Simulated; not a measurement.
Correlation energies from several functionals, in hartree. Species: Rh15+ [Ar] 3d10 4s2; Th79+ [Ne] 3s1; O+ [He] 2s2 2p3; Bh [Rn] 5f14 6d5 7s2; Si3+ [Ne] 3s1. Method: non-relativistic Kohn-Sham, LDA (Slater exchange, Perdew-Wang correlation), spin-polarised, spherical densities, point nucleus; computed with a radial shooting solver on a logarithmic mesh with Libxc functionals. Every spin shell is full or empty, so the densities are truly spherical. Functionals are evaluated on that one density, not self-consistently.

functional    Rh15+     Th79+        O+       Bh      Si3+
PW92        -3.2311   -1.5681  -0.45861  -11.543  -0.90792
VWN5        -3.2450   -1.5715  -0.46126  -11.588  -0.91260
Chachiyo    -3.1970   -1.5609  -0.44359  -11.425  -0.89227
PBEsol      -1.8510  -0.56659  -0.22593  -7.7626  -0.47396
OP (B88)    -1.5697  -0.54482  -0.20856  -5.8198  -0.44268
TPSS        -1.6157  -0.47056  -0.19255  -6.9718  -0.40134
SCAN        -1.6206  -0.47868  -0.18918  -7.0533  -0.39853
r2SCAN      -1.6337  -0.48371  -0.19039  -7.0552  -0.40217
Tao-Mo      -1.5502  -0.43274  -0.16087  -6.8538  -0.36216

Timing: 5 timed runs behind this took 0.09 to 0.31 s of wall time each (median 0.1 s), on one thread (processor not recorded).
